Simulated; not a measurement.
Reactions of C₃H₁₀SSi (`CCS[SiH2]C`).

Computed with an electronic-structure code on PBE0-D4/def2-TZVP structures; ΔE is electronic, products minus reactants. CCSD(T)/CBS adds triple-zeta CCSD(T) − MP2 to the extrapolated MP2 energy (def2 sets, frozen cores). This one scheme is used for every species, atoms too. Open shells (•) are unrestricted, without spin–orbit coupling. Spin–orbit coupling would lower the free atoms: a little for C, S, Si. Each species was taken in one conformer, which may not be the lowest.

(1) Order these by ΔE at CCSD(T)/CBS, lowest first. (Estimate.)
A. `CCS[SiH2]C` + `BO` → `BO[SiH2]C` + `CCS`
B. `CCS[SiH2]C` → 3 C• + 10 H• + S• + Si•
C. `CCS[SiH2]C` + `N[SiH]([SiH3])Cl` → `CN[SiH]([SiH3])Cl` + `CCS[SiH3]`
D. `CCS[SiH2]C` → `CCS[SiH3]` + `[CH2]` (triplet)
E. `CCS[SiH2]C` + H₂ → `CCS[SiH3]` + CH₄

Largest T1 diagnostic: 0.014, for `BO`.

## Answers

(1) A (-7.1 kcal/mol), E (-5.2 kcal/mol), C (+20.1 kcal/mol), D (+115.1 kcal/mol), B (+1299.5 kcal/mol).

Wall times of runs on species here: PBE0-D4/def2-TZVP vibrational analysis (9 runs), 0.15 s to 6.6 min each. They ran on 2 to 4 threads of various AMD EPYC and Intel Xeon processors (where recorded). Some shared hosts; development build.
